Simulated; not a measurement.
Po38+, 46 electrons, occupied as [Kr] 4d10 (the NIST ground configuration). Calculated with a radial shooting solver on a logarithmic mesh with Libxc functionals: Dirac Kohn-Sham, LB94 model potential, spin-unpolarised, spherical densities, finite nucleus; Fermi nuclear charge, rms radius 5.5628 fm.

Spin-orbit splittings of the eigenvalues, e(l+1/2) - e(l-1/2), with zeta = 2 splitting/(2l+1) and mean radii in bohr:

| shell | occ. | splitting (eV) | zeta (eV) | <r> j=l-1/2 | <r> j=l+1/2 |
|---|---|---|---|---|---|
| 2p | 6 | 2473 | 1649 | 0.05280 | 0.06199 |
| 3p | 6 | 562.0 | 374.6 | 0.1576 | 0.1736 |
| 3d | 10 | 118.7 | 47.49 | 0.1507 | 0.1555 |
| 4p | 6 | 165.7 | 110.5 | 0.3451 | 0.3721 |
| 4d | 10 | 34.00 | 13.60 | 0.3623 | 0.3699 |

The run behind this needed 0.08 s of wall time on one thread (processor not recorded).
